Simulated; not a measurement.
Reaction (formal exchange of groups at a Ga–O bond): `CC[O][Ga]([CH3])[F]` + `NC[SiH3]` → `[CH3][Ga]([F])[SiH3]` + `CCOCN`

Calculated with an electronic-structure code (gas phase, PBE0-D4/def2-TZVP geometries, no zero-point term in ΔE). CCSD(T)/CBS adds triple-zeta CCSD(T) − MP2 to the extrapolated MP2 energy (def2 sets, frozen cores). DFT in def2-TZVPP. B3LYP here is the variant with VWN-RPA as its local correlation; programs differ in this. For Ga outer-core shells are correlated without core-valence functions, which leaves a few kJ/mol of doubt a bond. Scalar relativity is left out up to krypton. Each species was taken in one conformer, which may not be the lowest.

`CC[O][Ga]([CH3])[F]`:

```xyz
14

C     1.462   -1.086    1.394
C     1.650    0.108    0.484
O     0.438    0.800    0.263
Ga   -0.809    0.235   -0.861
C    -2.530    1.067   -1.173
F    -0.313   -1.214   -1.739
H     1.008   -0.780    2.339
H     0.819   -1.833    0.920
H     2.423   -1.562    1.610
H     2.098   -0.218   -0.463
H     2.343    0.822    0.943
H    -2.623    1.337   -2.226
H    -3.328    0.363   -0.932
H    -2.639    1.960   -0.559
```

`NC[SiH3]`:

```xyz
10

N     0.821   -1.051    0.716
C    -0.365   -0.610   -0.008
Si   -0.298    1.250   -0.290
H     1.659   -0.878    0.175
H     0.789   -2.045    0.905
H    -1.249   -0.809    0.609
H    -0.541   -1.120   -0.969
H     0.972    1.599   -0.987
H    -0.350    1.987    0.998
H    -1.438    1.677   -1.147
```

`[CH3][Ga]([F])[SiH3]`:

```xyz
10

C    -1.861    0.712   -0.263
Ga    0.085    0.639   -0.065
F     0.850    2.234   -0.177
Si    1.666   -1.144    0.297
H    -2.222    1.717   -0.041
H    -2.357   -0.007    0.390
H    -2.132    0.469   -1.294
H     3.065   -0.694    0.086
H     1.528   -1.648    1.691
H     1.378   -2.278   -0.624
```

`CCOCN`:

Cartesian coordinates in Å:
```
C -1.782 0.166 1.259
C -0.411 0.554 0.767
O -0.034 -0.316 -0.270
C 1.248 -0.018 -0.792
N 1.617 -0.904 -1.838
H -2.099 0.829 2.067
H -1.778 -0.859 1.633
H -2.512 0.233 0.451
H 0.322 0.503 1.588
H -0.412 1.595 0.405
H 1.253 1.013 -1.173
H 1.992 -0.083 0.015
H 0.957 -0.852 -2.603
H 1.638 -1.861 -1.509
```

Problem. Is it downhill or uphill in electronic energy at CCSD(T)/CBS, and by how much? (An estimate is asked.)

Solution. The program gave: Uphill: ΔE = +17.8 kcal/mol.

Problem. What do these levels give: PBE0-D4, B3LYP-D4, ωB97X-V, HF/def2-TZVPP, MP2/def2-QZVPP, HF/CBS(def2)? (Estimate.)

Solution. The program gave: PBE0-D4 13.7, B3LYP-D4 16.1, ωB97X-V 16.1, HF/def2-TZVPP 16.8, MP2/def2-QZVPP 20.5, HF/CBS(def2) 17.2 kcal/mol.

Largest T1 diagnostic among the species: 0.014.

In def2-TZVPP, CCSD(T) changes the Hartree–Fock value by +1.0 kcal/mol (the triples alone add +0.1 kcal/mol) and MP2 changes it by +3.6 kcal/mol. From PBE to PBE0 (25 % exact exchange), in def2-TZVPP and without D4, ΔE moves by +0.8 kcal/mol. The D4 term adds +1.2 kcal/mol with B3LYP and +0.6 kcal/mol with PBE0; it sums over pairs of atoms, weighted by their polarisabilities, and B3LYP, whose exchange is more repulsive, gets the larger term.

Wall times of runs on species here (10 to 14 atoms): PBE0-D4/def2-TZVPP single point (4 runs), 1.8 to 3.2 s each on 2 to 4 threads, plus one NVIDIA H100 GPU for one of the runs; B3LYP-D4/def2-TZVPP single point (4 runs), 2.3 to 5.5 s each on 2 to 4 threads, plus one NVIDIA H100 GPU for one of the runs; wB97X-V/def2-TZVPP single point (4 runs), 6.5 to 8.5 s each on 2 to 4 threads, plus one NVIDIA H100 GPU for one of the runs; PBE0-D4/def2-TZVP relaxation (4 runs), 18 to 49 s each on 2 to 4 threads, plus one NVIDIA H100 GPU for one of the runs; CCSD(T)/def2-TZVPP single point (4 runs), 6 s to 5 min each on 2 to 4 threads, plus one NVIDIA H100 GPU for one of the runs; PBE0-D4/def2-TZVP vibrational analysis (2 runs), 81 s to 2.2 min each on 2 to 4 threads. They ran on various AMD EPYC and Arm Neoverse processors (where recorded). Some hosts and some GPUs were shared with other jobs. The program was a development build.
